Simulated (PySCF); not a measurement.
**Finite-field polarisability of Tc²⁺ (technetium, charge +2)**

[Kr] 4d5, high-spin 6S determinant. All numbers are calculated (PySCF 2.14, a scalar-relativistic core potential, in def2-TZVPPD with the def2 core potential (28 electrons) (6s4p3d2f1g, 56 functions)). Frozen: 4s2 4p6. Energy changes in a uniform field (μhartree):

```csv
axis,F (au),HF,MP2,CCSD,CCSD(T)
x,0.0052,-98.789,-99.666,-99.967,-100.087
x,0.0104,-395.309,-398.822,-400.028,-400.509
```

(1) Derive α along x at CCSD(T) from the two fields.

(2) And the mean polarisability at each level?

Answers

(1) With ΔE = −αF²/2 − γF⁴/24, α = −(16 ΔE(F) − ΔE(2F))/(6F²) = 7.402 bohr³.

(2) HF 7.306, MP2 7.371, CCSD 7.393, CCSD(T) 7.402 bohr³.
